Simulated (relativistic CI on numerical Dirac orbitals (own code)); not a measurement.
## Crystal-field levels of Cn³⁺, 6d9

Calculated by Dirac-Coulomb-Breit CI, separate exchange-only KLI orbitals for each configuration, model QED, valence Slater integrals scaled by 0.7, one configuration in a parametric crystal field (own radial code). The configuration is assumed, with all valence electrons in the open shell. The configuration is assumed, with all valence electrons in the open shell.

Field parameters in Wybourne normalisation: Oh B⁴₀ = 21Dq, B⁴₄ = √(5/14) B⁴₀. The field is a parameter set, without covalency.

S is read from ⟨S²⟩ = S(S + 1).

Levels (cm⁻¹, degeneracy): 0 (4), 10089 (2), 30927 (4).

(1) Which field gives this pattern?
A. Oh, 10Dq = 26650 cm⁻¹
B. Oh, 10Dq = 39200 cm⁻¹
C. Oh, 10Dq = 14100 cm⁻¹
D. Oh, 10Dq = 32900 cm⁻¹

Results:

(1) C. Oh, 10Dq = 14100 cm⁻¹, ground level with S = 0.50.
